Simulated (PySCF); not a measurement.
**`C=C1CC=C1C#CC`, C₈H₈**

Molfile (atoms numbered from 1):
```
C8H8
     RDKit          3D

 16 16  0  0  0  0  0  0  0  0999 V2000
    0.0937    2.4435    0.0799 C   0  0  0  0  0  0  0  0  0  0  0  0
   -0.6939    1.4214   -0.1916 C   0  0  0  0  0  0  0  0  0  0  0  0
   -2.0894    1.2560   -0.7822 C   0  0  0  0  0  0  0  0  0  0  0  0
   -1.8458   -0.2204   -0.5826 C   0  0  0  0  0  0  0  0  0  0  0  0
   -0.6124   -0.0441   -0.0607 C   0  0  0  0  0  0  0  0  0  0  0  0
    0.3933   -0.8839    0.4312 C   0  0  0  0  0  0  0  0  0  0  0  0
    1.2797   -1.5765    0.8618 C   0  0  0  0  0  0  0  0  0  0  0  0
    2.3325   -2.4212    1.3758 C   0  0  0  0  0  0  0  0  0  0  0  0
    1.0713    2.2982    0.5091 H   0  0  0  0  0  0  0  0  0  0  0  0
   -0.2086    3.4590   -0.1170 H   0  0  0  0  0  0  0  0  0  0  0  0
   -2.8951    1.6882   -0.1872 H   0  0  0  0  0  0  0  0  0  0  0  0
   -2.1966    1.5837   -1.8172 H   0  0  0  0  0  0  0  0  0  0  0  0
   -2.4545   -1.0800   -0.7930 H   0  0  0  0  0  0  0  0  0  0  0  0
    2.4416   -2.2678    2.4499 H   0  0  0  0  0  0  0  0  0  0  0  0
    3.2774   -2.1775    0.8892 H   0  0  0  0  0  0  0  0  0  0  0  0
    2.0991   -3.4698    1.1906 H   0  0  0  0  0  0  0  0  0  0  0  0
  1  2  2  0
  2  3  1  0
  3  4  1  0
  4  5  2  0
  5  6  1  0
  6  7  3  0
  7  8  1  0
  5  2  1  0
  1  9  1  0
  1 10  1  0
  3 11  1  0
  3 12  1  0
  4 13  1  0
  8 14  1  0
  8 15  1  0
  8 16  1  0
M  END
```

Computed, not measured: PySCF, quadratic response CAM-B3LYP/def2-SVPD first hyperpolarisability, Taylor convention, gas phase. Geometry: GFN2-xTB.

Problem. Give β for the processes computed.

Solution. In au, Taylor convention; the vector part is βᵢ = ⅓ Σⱼ (βᵢⱼⱼ + βⱼᵢⱼ + βⱼⱼᵢ); β∥ is 3/5 of the vector part along the dipole, the dipole points from − to +:
```tsv
process	λ (nm)	β vector norm	β∥	β HRS	depolarisation ratio
static β(0;0,0)	∞	167.8	71.6	65.0	6.47
second harmonic β(−2ω;ω,ω)	1907	179.9	76.1	69.7	6.44
Pockels β(−ω;ω,0)	1907	171.6	73.0	–	–
second harmonic β(−2ω;ω,ω)	1340	194.0	81.3	75.2	6.42
Pockels β(−ω;ω,0)	1340	175.8	74.6	–	–
```

Problem. Which lowest excitations, dipole and polarisabilities go with it?

Solution. S1 5.23 eV (f = 0.299); S2 5.30 eV (f = 0.000); S3 6.05 eV (f = 0.162); dipole 0.83 D; isotropic α 98.8 au static, 99.3 au at 1907 nm, 99.7 au at 1340 nm, 100.6 au at 953.5 nm, 102.6 au at 670 nm.

Run time: the PySCF run behind this (16 atoms in its input) took 54 s of wall time on one thread of Arm Neoverse V1, with a peak memory of 0.93 GiB. The host was shared with other jobs.
